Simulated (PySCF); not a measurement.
# Steps of a relaxation of [OsO2(CN)2]2+

[OsO2(CN)2]2+ (singlet). PySCF 2.14.0, RKS BP86, Os def2-SVP with ECP60, O def2-SVP, C def2-SVP, N def2-SVP; non-relativistic Hamiltonian with scalar-relativistic core potentials where named; density fitting; no spin-orbit coupling. Origin of the start: template. Columns: position (Å) and force (eV/Å). Energies are counted from the last step; some of the 8 steps are shown. Forces carry noise of the integration grid, about 0.01 to 0.03 eV/Å.

Run from Python with OMP_NUM_THREADS=2. Where DIIS fails, smearing, a level shift and second-order steps follow.
It took 11 min on 2 threads of Arm Neoverse V2 (shared host), from the converged density of the start.

```xyz
7
step 0  E = 6.007 eV
Os    0.1624    0.1624    0.0000   -17.76  -17.76    0.00
O     1.6276    0.1624    0.0000    25.38   -3.24    0.00
O     0.1624    1.6276    0.0000    -3.24   25.38    0.00
C    -1.8326    0.1624    0.0000    -0.58   -0.26    0.00
N    -3.0026    0.1624    0.0000    -3.41   -0.12    0.00
C     0.1624   -1.8326    0.0000    -0.26   -0.58    0.00
N     0.1624   -3.0026    0.0000    -0.12   -3.41    0.00
```

```xyz
7
step 2  E = 0.299 eV
Os    0.1633    0.1633    0.0000     2.25    2.25    0.00
O     1.8794    0.0892    0.0000    -0.05   -0.96    0.00
O     0.0892    1.8794    0.0000    -0.96   -0.05    0.00
C    -1.8941    0.1645    0.0000    -1.50   -0.15    0.00
N    -3.1099    0.1497    0.0000     0.51   -0.11    0.00
C     0.1645   -1.8941    0.0000    -0.15   -1.50    0.00
N     0.1497   -3.1099    0.0000    -0.11    0.51    0.00
```

```xyz
7
step 5  E = 0.055 eV
Os    0.2557    0.2557    0.0000    -0.14    1.20    0.00
O     1.9458    0.0413    0.0000     0.14   -0.28    0.00
O     0.0413    1.9458    0.0000     0.02   -0.40    0.00
C    -1.8966    0.1533    0.0000     1.41   -0.41    0.00
N    -3.1052    0.0479    0.0000    -0.96   -0.11    0.00
C     0.1533   -1.8966    0.0000    -0.76   -1.22    0.00
N     0.0479   -3.1052    0.0000     0.29    1.23    0.00
```

Problem. Where does the relaxation end?

Solution. It stopped unconverged at step 7:
```xyz
7
step 7  E = 0
Os    0.2725    0.2725    0.0000
O     1.9582    0.0390    0.0000
O     0.0390    1.9582    0.0000
C    -1.8829    0.1320    0.0000
N    -3.0919    0.0152    0.0000
C     0.1320   -1.8829    0.0000
N     0.0152   -3.0919    0.0000
```
